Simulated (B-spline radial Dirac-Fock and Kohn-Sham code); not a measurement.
# Electron momentum distribution of Rn⁶⁷⁺: Compton profiles

System: radon as Rn⁶⁷⁺, 1s2 2s2 2p6 3s2 3p6 3d1.

Input of the calculation (task.json; shells as n, l, electrons):

```json
{"items": [{
  "Z": 86,
  "q": 67,
  "cfg": [[1, 0, 2], [2, 0, 2], [2, 1, 6], [3, 0, 2], [3, 1, 6], [3, 2, 1]],
  "A": 222,
  "rrms": 5.6915,
  "do": ["scatter"],
  "s": [0.0, 0.05, 0.1, 0.15, 0.2, 0.25, 0.3, 0.35, 0.4, 0.45, 0.5, 0.6, 0.7, 0.8, 0.9, 1.0, 1.1, 1.2, 1.4, 1.6, 1.8, 2.0, 2.5, 3.0, 3.5, 4.0, 5.0, 6.0],
  "pz": [0, 0.1, 0.14, 0.18, 0.25, 0.33, 0.45, 0.61, 0.82, 1.1, 1.5, 2.0, 2.7, 3.7, 5.0, 6.7, 9.1, 12.0, 17.0, 22.0, 30.0],
  "hv_scatter": [1000, 2000, 5000, 10000, 17479.3, 30000, 50000, 1000000]
}]}
```

Run with: `python xray_run.py task.json out`

Method: the impulse approximation on Dirac-Fock orbitals of the configuration average with a finite nucleus. Computed with a radial B-spline solver. pz is in atomic units of momentum; subshell profiles are per electron, for a selection of subshells; open shells are spread over both j values by their weights.

```
  pz  J total  J 2p1/2  J 3s1/2  J 3p3/2  J 3d5/2
   0   0.5291   0.0141   0.0589   0.0375   0.0247
0.82   0.5276   0.0141   0.0582   0.0375   0.0247
 1.1   0.5264   0.0141   0.0576   0.0375   0.0247
 1.5   0.5240   0.0141   0.0566   0.0375   0.0247
   2   0.5201   0.0141   0.0549   0.0374   0.0247
 2.7   0.5127   0.0141   0.0519   0.0373   0.0247
 3.7   0.4984   0.0141   0.0465   0.0369   0.0247
   5   0.4736   0.0141   0.0383   0.0358   0.0247
 6.7   0.4322   0.0140   0.0275   0.0329   0.0245
 9.1   0.3635   0.0139   0.0153   0.0264   0.0237
  12   0.2812   0.0136  0.00755   0.0170   0.0215
  17   0.1790   0.0125  0.00524  0.00562   0.0150
  22   0.1249   0.0108  0.00473  0.00225  0.00854
  30  0.07836  0.00769  0.00209  0.00191  0.00279
```

J(0) = 0.5291. The 3p3/2 subshell gives the largest part, 28 %.

Mean momentum ⟨p⟩ by subshell (a.u.): 1s1/2 98.3, 2s1/2 35.4, 2p1/2 46.1, 2p3/2 38.6, 3s1/2 19.1, 3p1/2 22.6, 3p3/2 20.4, 3d3/2 24.3, 3d5/2 23.6.
